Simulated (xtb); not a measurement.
C4H10B, charge +1, singlet, at a GFN2-xTB geometry (a state made from the parent by changing its charge). Base run: GFN2-xTB run with xtb.

Input for xtb:
```
$ xtb mol.xyz --gfn 2 --chrg 1 --json

# file mol.xyz
15

C      2.55840311    -0.08190363     0.34384352
C      1.34315519     0.10616801    -0.61063725
B     -0.00011712     0.05046448     0.00459779
C     -1.34337347    -0.01211733     0.61920615
C     -2.55814294    -0.03019330    -0.35405660
H      2.51946578    -1.04999294     0.83293452
H      3.47399174    -0.02242323    -0.23611446
H      2.57696127     0.69404291     1.10247809
H      1.48421289     1.06484087    -1.13195601
H      1.42909721    -0.65663692    -1.39929876
H     -1.48862428     0.83589983     1.30513126
H     -1.42547220    -0.90527514     1.25699397
H     -3.47375237    -0.08071644     0.22671747
H     -2.51495455    -0.89376601    -1.01002913
H     -2.58059119     0.86998213    -0.95998079
```

Variants of this job, named by their change:

| change | ΔE vs base (kcal/mol) | HOMO-LUMO gap (eV) | SCF cycles |
|---|---|---|---|
| base | 0.000 | 3.38 | 12 |
| gbsa = acetonitrile | -51.55 | 3.53 | 12 |
| etemp = 10000 | -22.26 | 4.08 | 12 |
| etemp = 5000 | -1.52 | 3.50 | 12 |
| acc = 1000 | 0.001 | 3.39 | 8 |
| acc = 0.1 | 0.000 | 3.38 | 14 |
| etemp = 1000 | 0.000 | 3.38 | 12 |

ALPB and GBSA are two models with their own fitted parameters for each solvent, which aren't always the measured dielectric constant.
